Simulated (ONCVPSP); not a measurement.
## PBE ONCV dataset for Dy, scalar-relativistic all-electron reference.

The input file (ONCVPSP 4.0.1):

```
# ATOM AND REFERENCE CONFIGURATION
# atsym  z   nc   nv     iexc    psfile
  Dy 66.00    8    4        4      upf
#
#   n    l    f
    1    0    2.00
    2    0    2.00
    2    1    6.00
    3    0    2.00
    3    1    6.00
    3    2   10.00
    4    0    2.00
    4    1    6.00
    4    2   10.00
    4    3   10.00
    5    0    2.00
    5    1    6.00
#
# PSEUDOPOTENTIAL AND OPTIMIZATION
# lmax
    3
#
#   l,   rc,      ep,       ncon, nbas, qcut
    0    1.85    0.00    4    7    7.40
    1    2.15    0.00    3    6    5.50
    2    0.60    0.00    4    8   18.40
    3    0.70    0.00    3    6   16.10
#
# LOCAL POTENTIAL
# lloc, lpopt,  rc(5),   dvloc0
    4    5    0.40    1.00
#
# VANDERBILT-KLEINMAN-BYLANDER PROJECTORs
# l, nproj, debl
    0    2    2.70
    1    2    1.30
    2    3    3.20
    3    2    2.30
#
# MODEL CORE CHARGE
# icmod, fcfact, rcfact
    2    0.60    0.90
#
# LOG DERIVATIVE ANALYSIS
# epsh1, epsh2, depsh
   -8.00    5.00    0.04
#
# OUTPUT GRID
# rlmax, drl
    6.00    0.01
#
# TEST CONFIGURATIONS
# ncnf
    4
# nvcnf
#   n    l    f
    5
    4    2   10.00
    4    3   10.00
    5    0    2.00
    5    1    6.00
    6    0    2.00
#
    5
    4    2   10.00
    4    3   10.00
    5    0    2.00
    5    1    6.00
    6    0    1.00
#
    4
    4    2   10.00
    4    3    9.00
    5    0    2.00
    5    1    6.00
#
    6
    4    2   10.00
    4    3    9.00
    5    0    2.00
    5    1    6.00
    5    2    1.00
    6    0    2.00
#
```

Command:

```bash
oncvpsp.x < Dy.dat > Dy.out
```

The program printed (shortened: citation, most of the input echo, consistency checks and plot data are left out):

```
[... start of the log left out ...]

   4   3       -0.628021       -0.550051    435.61

 Testing for highly-localized positive-energy ghosts
       l    <radius>/rc     E Basis Diag.   E Cutoff

       1        0.617131        3.291211     33.66  WARNING - GHOST(+)

       2        0.860119      211.260901   1223.41  WARNING - GHOST(+)

       2        0.451867      387.650373   1223.41  WARNING - GHOST(+)

Test configuration 0

   n   l     f        eae           eps        diff
   1   0  2.0000-1972.59041563
   2   0  2.0000 -328.90729080
   2   1  6.0000 -291.86867576
   3   0  2.0000  -73.60729385
   3   1  6.0000  -62.23905694
   3   2 10.0000  -47.63133970
   4   0  2.0000  -14.96910603
   4   1  6.0000  -11.22798261
   4   2 10.0000   -6.13572687   -6.13556530    1.62D-04
   4   3 10.0000   -0.62752535   -0.62802147   -4.96D-04
   5   0  2.0000   -2.31647295   -2.31647213    8.19D-07
   5   1  6.0000   -1.44754799   -1.44754255    5.44D-06

    Total energies and differences
      AE_ref= -1.21565971D+04  AE_tst= -1.21565971D+04  dif=  0.00D+00
      PS_ref= -4.63823637D+02  PS_tst= -4.63823637D+02  dif= -7.39D-13
      PSP excitation error=  7.39D-13

Test configuration 1

sratom123: lschfb convergence ERROR n,l,iter=   4   3   4
```

The run stopped because the all-electron bound-state solver failed for one shell.

The run took about 4.2 s on one core of a shared server CPU.
